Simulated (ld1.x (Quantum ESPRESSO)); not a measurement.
PBE TM dataset for Ba, scalar-relativistic all-electron reference.

barium (Ba), norm-conserving Troullier–Martins (Kleinman–Bylander form), made with ld1.x (Quantum ESPRESSO) 7.5 (PBE, scalar-relativistic). Core [Xe], reference 5d0 6s1 6p0 (charge +1). Waves: 6s (bound): rc 3.45 bohr; 5d (bound, empty): rc 2.65 bohr; 6p (bound, empty): rc 4.05 bohr. Local part: the p channel. Core correction: Bessel-smoothed model core, default radius (core density twice the valence density).

All-electron outer shells of the reference configuration (PBE, scalar-relativistic, ld1.x):

| shell | level (eV) | outermost node (bohr) | outermost maximum (bohr) |
| --- | --- | --- | --- |
| 5p | -24.36 | 0.86 | 1.67 |
| 6s | -7.58 | 1.95 | 3.86 |
| 5d | -7.07 | 1.00 | 2.40 |
| 6p | -4.99 | 2.32 | 4.83 |

Calculated quality:

```json
{
  "Cutoffs needed": "6 Ry and 8 Ry (the cutoffs (Ry, on a coarse ladder) from which the occupation-weighted sum of valence levels, in a spherical-Bessel basis at the reference potential, stays within 10 and 1 mRy of its value at 400 Ry)",
  "Ghost test": "ghost state, extra bound levels that the all-electron valence spectrum of the same l lacks: s at -7.8 eV; a true bound ghost makes a file unfit for plane-wave use (spherical-Bessel basis up to 400 Ry, 20 bohr box)",
  "Configuration tests": "4 of 7 tests not solved or not reliable; not counted: 5d0 6s2 6p0 (solver errors, printed error -8.9 eV); 5d0 6s1 6p1 (pseudo-atom not self-consistent, printed error -7.7 eV); 5d0 6s1.5 6p0 (solver errors, printed error -5.2 eV); 1 more"
}
```

Generation and tests took about 2.6 s on one core of a shared server CPU.
